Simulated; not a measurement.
TiCp2Me(OMe) (C₁₂H₁₆OTi). Charge 0, multiplicity 3. Geometry r2SCAN-D4/def2-SVP, that of the neutral singlet; atoms count from 1.

```xyz
30

Ti    0.067   -0.105   -0.008
C     1.640    1.698   -0.247
C     0.611    2.165    0.601
C    -0.591    2.223   -0.157
C    -0.301    1.789   -1.470
C     1.070    1.441   -1.527
H     2.683    1.551    0.031
H     0.717    2.437    1.650
H    -1.571    2.510    0.224
H    -1.019    1.674   -2.283
H     1.597    1.078   -2.409
C     0.262   -2.499    0.188
C     1.103   -1.948    1.185
C     2.154   -1.250    0.539
C     1.957   -1.367   -0.861
C     0.783   -2.133   -1.077
H    -0.672   -3.033    0.361
H     0.973   -2.049    2.261
H     2.964   -0.715    1.036
H     2.599   -0.947   -1.634
H     0.335   -2.363   -2.044
C    -0.642    0.062    2.034
H    -1.143   -0.886    2.285
H    -1.391    0.870    2.080
H     0.130    0.264    2.795
O    -1.607   -0.560   -0.565
C    -2.893   -0.078   -0.717
H    -3.404   -0.013    0.265
H    -3.491   -0.751   -1.361
H    -2.922    0.935   -1.172
```

Single mean-field runs in def2-TZVP are fitted with def2-universal-jkfit. At PBE0-D4/def2-TZVP a singlet of charge 0 lies 3.09 eV below the triplet at the same geometry.

Estimate the Mulliken populations of the heavy atoms from the PBE0/def2-TZVP orbitals of the program.


```csv
atom,charge (e),spin (α − β),d electrons
Ti1,0.60,1.01,2.66
C2,-0.18,0.03,–
C3,-0.11,-0.06,–
C4,-0.16,0.16,–
C5,-0.17,0.04,–
C6,-0.15,0.01,–
C12,-0.11,0.09,–
C13,-0.17,-0.06,–
C14,-0.13,0.17,–
C15,-0.18,0.00,–
C16,-0.09,0.06,–
C22,-0.60,0.31,–
O26,-0.41,0.21,–
C27,-0.23,-0.01,–
```
Mulliken values and Mayer orders depend strongly on the basis.

Where does the spin sit?

Summed by element: Ti 1.01, C 0.75, H 0.03, O 0.21, of 2 unpaired in all. Largest on single atoms: Ti1 1.01, C22 0.31, O26 0.21.

And the Mayer bond orders between bonded heavy atoms (over 0.3)?

Ti1–C15 0.30 (2.43 Å); Ti1–C22 0.56 (2.17 Å); Ti1–O26 0.92 (1.82 Å); C2–C3 1.34 (1.41 Å); C2–C6 1.22 (1.42 Å); C3–C4 1.27 (1.42 Å); C4–C5 1.23 (1.41 Å); C5–C6 1.37 (1.42 Å); C12–C13 1.32 (1.42 Å); C12–C16 1.25 (1.42 Å); C13–C14 1.31 (1.42 Å); C14–C15 1.20 (1.42 Å); C15–C16 1.33 (1.42 Å); O26–C27 1.02 (1.38 Å).
